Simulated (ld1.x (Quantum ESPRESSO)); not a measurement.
Se (Z = 34): RRKJ pseudisation with LDA (PZ), fully relativistic reference atom.

ld1.x (Quantum ESPRESSO) 7.5 was run on this input:

```
&input
   title='Se', zed=34., rel=2, dft='PZ', iswitch=3,
   config='[Ar] 3d10 4s2 4p4 4d-2', rel_dist='average',
   nld=5, rlderiv=2.05, eminld=-3.0, emaxld=5.0, deld=0.02
 /
 &inputp
   pseudotype=2, tm=.false., rho0=0.02, lloc=-1, rcloc=1.50,
   nlcc=.true., new_core_ps=.true.,
   file_pseudopw='Se.UPF', file_wfcaegen='ae.wfc', file_wfcncgen='nc.wfc', file_beta='beta', file_chi='chi'
 /
3
4S  1  0   2.00   0.00  1.15  1.15  0.0
4P  2  1   4.00   0.00  1.90  1.90  0.0
4D  3  2  -2.00  -0.05  1.80  1.80  0.0
 &test
   configts(1)='4s2 4p4'
 /
```

Command:

```bash
ld1.x < Se.in > Se.out
```

Output (shortened: banner, matrices, multipoles, cross overlaps and the repeated all-electron block are left out):

```
[... start of the log left out ...]
     s(4P/4P) =  1.000000  <r> =   2.3151  <r2> =    6.3489  r(max) =   1.8196

     ------------------------ End of All-electron run ------------------------

     --------------------- Generating NC pseudopotential ---------------------

      Generating local potential from pseudized AE potential:
      Matching radius rcloc =   1.5000

      Local pseudo, rcloc= 1.490 Estimated cut-off energy=    11.10 Ry

      Computing core charge for nlcc:

       r > 1.15 : true rho core
      Core charge pseudized with two Bessel functions
      Integrated core pseudo-charge :  11.12

     Fully relativistic calculation: |psi|^2

     Wfc 4S LC norm =  0.99990217 SC norm =  0.00009445 missing  0.00000338

     Wfc 4P LC norm =  0.99993762 SC norm =  0.00006208 missing  0.00000030

     Wfc 4P LC norm =  0.99994025 SC norm =  0.00005289 missing  0.00000686
     Message from routine compute phi:
     negative determinant

      ld=   1.122643 f2ae  3.147065 faenor  0.143855
           0        1212        1211   99.349056813927490

 %%%%%%%%%%%%%%%%%%%%%%%%%%%%%%%%%%%%%%%%%%%%%%%%%%%%%%%%%%%%%%%%%%%%%%%%%%%%%%
     Error in routine compute_chi (1):
     n is too large
 %%%%%%%%%%%%%%%%%%%%%%%%%%%%%%%%%%%%%%%%%%%%%%%%%%%%%%%%%%%%%%%%%%%%%%%%%%%%%%

     stopping ...
```

The run stopped because the Bessel-function wave could not be built (negative determinant in compute_phi), and the routine for χ then failed on it.

The run took about 0.62 s on one core of a shared server CPU.
